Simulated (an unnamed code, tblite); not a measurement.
Cost and result up the ladder for Ga8P7H24⁻, a nanocrystal cut from zinc blende GaP (hydrogen-capped) (39 atoms). Charge -1, multiplicity 1. Geometry: r2SCAN-D4/def2-SVP.

```xyz
39

P    -0.285    1.220    1.166
P    -0.969   -1.833    2.987
P     3.534    2.214   -2.576
P     2.712   -0.565   -0.374
P    -3.541   -0.312    0.763
P    -0.802   -2.238   -0.602
P     0.115    0.971   -2.618
Ga   -2.564    1.862    0.644
Ga    1.296    3.006   -3.074
Ga   -3.343   -1.441    2.882
Ga    0.401    0.109    3.208
Ga    0.341   -0.219   -0.543
Ga   -0.123   -3.409    1.412
Ga    4.292    1.235   -0.491
Ga   -3.091   -1.654   -1.154
H     0.578    2.329    0.926
H    -0.789   -2.503    4.233
H     4.412    3.298   -2.852
H     3.953    1.371   -3.641
H     2.891   -1.265    0.845
H     3.116   -1.583   -1.280
H    -4.937   -0.050    0.646
H    -0.196   -2.864   -1.731
H    -1.277    1.197   -2.758
H     0.309    0.079   -3.708
H    -3.088    2.815    1.778
H    -2.535    2.376   -0.853
H     0.952    4.048   -1.963
H     1.244    3.325   -4.610
H    -3.738   -0.433    4.028
H    -4.079   -2.831    2.782
H    -0.022    1.001    4.430
H     1.926   -0.263    3.006
H     1.461   -3.410    1.394
H    -0.883   -4.785    1.468
H     3.952    2.276    0.621
H     5.734    0.668   -0.739
H    -3.004   -0.771   -2.467
H    -3.949   -2.973   -1.182
```

The unnamed code on 2 threads of AMD EPYC 7R13 on a shared host and a share (18 GiB) of an NVIDIA H100 80GB HBM3; xTB runs through tblite on one thread. Times are rough, summed over both states, and most runs start from the orbitals of an earlier one. PBE0-D4/def2-SVP serves as the yardstick here, not as an exact answer. The other state is a triplet.

The xTB rows come from tblite. Single mean-field runs in def2-SVP are fitted with def2-universal-jkfit. HOMO above LUMO, or a gap near zero within one spin, warns that the state may not be the lowest or that an electron is smeared out.

xTB has no spin-polarisation term.

| level | functions | wall time |
| --- | --- | --- |
| GFN2-xTB | 159 | – |
| GFN1-xTB | 183 | – |
| PBE-D4/def2-SVP | 502 | 30 s |
| PBE0-D4/def2-SVP | 502 | 33 s |

Estimate what each level gives for the vertical triplet (eV).


```tsv
level	vertical triplet (eV)	difference from PBE0-D4/def2-SVP (eV)	remarks
GFN2-xTB	3.61	-1.45	–
GFN1-xTB	4.42	-0.64	–
PBE-D4/def2-SVP	4.25	-0.81	HOMO above zero (triplet), gap within one spin near zero (triplet)
PBE0-D4/def2-SVP	5.06	0.00	HOMO above zero (triplet)
```
